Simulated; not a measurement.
# Reading a saddle point

A first-order saddle point of C5H13B, closed shell, PBE0-D4/def2-TZVP, with one imaginary mode of 502i cm⁻¹:

B1  (-0.150, -0.267, 0.180)
C2  (0.503, 1.480, 0.091)
C3  (-1.652, 0.053, 0.630)
C4  (0.850, -0.994, 1.195)
C5  (-0.136, -1.000, -1.310)
C6  (0.560, 0.234, -1.473)
H7  (0.469, 1.476, 1.182)
H8  (1.503, 1.812, -0.181)
H9  (-0.238, 2.190, -0.269)
H10  (-2.229, 0.592, -0.129)
H11  (-2.184, -0.883, 0.830)
H12  (-1.686, 0.651, 1.549)
H13  (0.903, -0.479, 2.162)
H14  (1.876, -1.068, 0.817)
H15  (0.512, -2.017, 1.394)
H16  (-1.118, -1.086, -1.760)
H17  (0.456, -1.907, -1.315)
H18  (0.120, 1.018, -2.076)
H19  (1.640, 0.196, -1.516)
(Å)

Program: an electronic-structure code. Basis: def2-TZVPP and def2-QZVPP. Cores are frozen in the correlated methods. Extrapolation: Hartree–Fock as exp(−7.88 √X), correlation as X^−2.97.

(1) Which contacts change along the imaginary mode, and what lies on either side? (Judge from chemistry; the calculation decides.)

(2) Which side is lower, and how far does the saddle lie above each? (Judge from chemistry; the value comes from the calculation.)

No T1 diagnostic of these runs exceeds 0.011.

## Answers

(1) The calculation gives: The step is C₃H₉B ([CH3][B]([CH3])[CH3]) + C₂H₄ (C=C) → C₅H₁₃B ([CH3][CH2][CH2][B]([CH3])[CH3]), with the molecules in contact on both sides. Shortening one way: B1–C5, C2–C6; lengthening the same way: B1–C2.
```json
{"pair": "B1–C5", "one side (Å)": "3.33", "saddle (Å)": "1.66", "other side (Å)": "1.57"}
{"pair": "C2–C6", "one side (Å)": "3.52", "saddle (Å)": "2.00", "other side (Å)": "1.52"}
{"pair": "B1–C2", "one side (Å)": "1.57", "saddle (Å)": "1.87", "other side (Å)": "3.27"}
```

(2) Computed: The side with B1–C5, C2–C6 short is lower by 0.928 eV; the saddle lies 2.068 eV above it and 1.140 eV above the other (CCSD(T) at an estimated basis limit (MP2 extrapolated from triple and quadruple zeta, plus CCSD(T) − MP2 in triple zeta); electronic energies).

Labels in which every atom is bracketed show which atoms are joined, not bond orders.

For scale, one of the runs: CCSD(T)/def2-TZVPP, 368 basis functions, launched by `dft run in.yaml --threads 4 --pin off --events-out ev --progress --plain --max-ram 63488MiB --backend cuda --devices 0, --max-vram 37GiB`. Time: 7 s of wall clock on 4 CPU threads of an AMD EPYC 7R13 and a share of one NVIDIA H100; the host was shared. Peak host memory: 0.88 GiB.
